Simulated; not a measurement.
Reaction (redistribution): `B[SiH2][SiH](C)F` + `BCB(O)F` → `C[SiH](F)[SiH2]O` + `BCB(B)F`

Gas-phase electronic energies from the program, PBE0-D4/def2-TZVP geometries. CCSD(T)/CBS is the MP2 limit (def2-TZVPP, def2-QZVPP) plus CCSD(T) − MP2 in def2-TZVPP, frozen cores. Functionals use def2-TZVPP. Each species was taken in one conformer, which may not be the lowest.

CCSD(T)/CBS gives +78.2 kJ/mol.

Q: Another level gave +83.9 kJ/mol. Which?
A. HF/def2-TZVPP
B. PBE-QIDH/def2-TZVPP
C. CCSD/def2-TZVPP
D. BHLYP-D4/def2-TZVPP

A: B. PBE-QIDH 83.9, CCSD/def2-TZVPP 79.7, HF/def2-TZVPP 67.8, BHLYP-D4 74.8 kJ/mol.

Largest T1 diagnostic among the species: 0.013.

At CCSD(T), def2-SVP lies +36.5 kJ/mol from the extrapolated value and def2-TZVPP +4.3 kJ/mol. In def2-TZVPP, CCSD(T) changes the Hartree–Fock value by +14.7 kJ/mol (the triples alone add +2.8 kJ/mol) and MP2 changes it by +11.4 kJ/mol.

CCSD(T)/CBS has its own doubt, a few kJ/mol and more with outer-core shells, so smaller differences from it don't rank the levels.

Wall times of runs on species here: CCSD(T)/def2-TZVPP single point (4 runs), 84 s to 9.5 min each. They ran on 2 to 4 threads of various AMD EPYC, Arm Neoverse and Intel Xeon processors (where recorded). Some shared hosts; development build.
